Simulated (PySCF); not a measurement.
ZnHCl, SMILES [Cl][ZnH]. Heavy atoms are numbered as in [ZnH:1][Cl:3]. Hydrogens are named by the atom that carries them.

Coordinates come from a PBE-D3(BJ)/def2-TZVP optimisation.

Computed with HF/def2-TZVPD run with PySCF.

ESP charges are fitted to the potential on shells at 1.4 to 2.0 van der Waals radii. Atomic charges (e), one atom of each kind:

```
atom       ESP fit    IAO  meta-Löwdin
---------  -------  -----  -----------
Zn1 (ZnH)      ___   1.27         1.18
H on Zn1       ___  -0.50        -0.43
Cl3            ___  -0.78        -0.75
```

**Question.** Complete the blanks. (The exact figures need the calculation; the answer reports its results.)

**Answer.** 
- Zn1 (ZnH), ESP fit: 0.81
- H on Zn1, ESP fit: -0.34
- Cl3, ESP fit: -0.46
